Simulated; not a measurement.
Input (CCSD(T)/def2-QZVPPD):
A basis named .json is the Basis Set Exchange file of that set.

Input:
```yaml
crystal:
  periodic: [false, false, false]
  atoms:
    - {symbol: Hg, position_ang: [-0.00000000, -0.00000000, -1.03539580]}
    - {symbol: I, position_ang: [0.00000000, 0.00000000, 1.56286159]}
basis:
  gaussian:
    orbitals: def2-QZVPPD.json
total_charge: 1
magnetization: {spin_polarized: true, initial_magnetization: 2}
correlation: {method: ccsd_t, electrons: outside_noble_gas}
```

Output:

```
Functional definition: HF
integrals: 0.98 GiB planned
1152 factors; integrals over basis functions are off by at most 1.2e-3 eV
mean field: 0.84 GiB planned
mean field evaluation 1: about -12214.3447 eV, gradient 1.2e1 eV
mean field evaluation 2: about -12214.4555 eV, gradient 1.2e1 eV
mean field evaluation 4: about -12215.3616 eV, gradient 1.7e0 eV
mean field evaluation 8: about -12215.4322 eV, gradient 3.9e-1 eV
mean field evaluation 16: about -12215.4357 eV, gradient 1.4e-5 eV
mean field evaluation 32: about -12215.4357 eV, gradient 7.1e-3 eV
mean field evaluation 64: about -12214.5852 eV, gradient 8.9e0 eV
mean field evaluation 96: about -12213.7982 eV, gradient 7.3e-4 eV
mean field evaluation 128: about -12215.4357 eV, gradient 3.5e-3 eV
mean field evaluation 160: about -12211.6667 eV, gradient 2.6e-3 eV
mean field evaluation 192: about -12211.6661 eV, gradient 8.9e-2 eV
mean field -12215.43571498 eV, -448.9089826057 hartree, gradient 2.9e-6 eV, S^2 2.022967; 4 other end points of the search recorded, 0 dependent functions left out
determinant -12215.43571498 eV, -448.9089826057 hartree, with singles and doubles -12230.12221088 eV, -449.4487013751 hartree
determinant -12213.79818018 eV, -448.8488043120 hartree, with singles and doubles -12228.21232368 eV, -449.3785143152 hartree
13 core orbitals not correlated
reference -12215.43571498 eV, -448.9089826057 hartree; 10, 8 occupied and 156, 158 virtual orbitals, 1152 factors
second order -15.12198382 eV of doubles, -0.00000000 eV of singles
coupled cluster: 2.10 GiB planned
cycle   1  -14.54413357 eV  change   -8.2e-1 eV  update   2.2e-2
cycle   2  -14.57049414 eV  change   -2.6e-2 eV  update   4.9e-3
cycle   3  -14.56930475 eV  change    1.2e-3 eV  update   1.8e-3
cycle   4  -14.56983745 eV  change   -5.3e-4 eV  update   6.3e-4
cycle   5  -14.57046233 eV  change   -6.2e-4 eV  update   2.8e-4
cycle   6  -14.57050514 eV  change   -4.3e-5 eV  update   1.5e-4
cycle   7  -14.57061110 eV  change   -1.1e-4 eV  update   5.7e-5
cycle   8  -14.57064567 eV  change   -3.5e-5 eV  update   2.5e-5
cycle   9  -14.57063900 eV  change    6.7e-6 eV  update   7.0e-6
perturbative correction -0.62589387 eV, -0.0230011755 hartree
Total energy: -12230.63224784 eV, -449.4674448879 hartree
```

This state (charge 1, triplet) is run at the relaxed geometry of the species with charge 1 and multiplicity 1, and is a spin state other than that species' own.
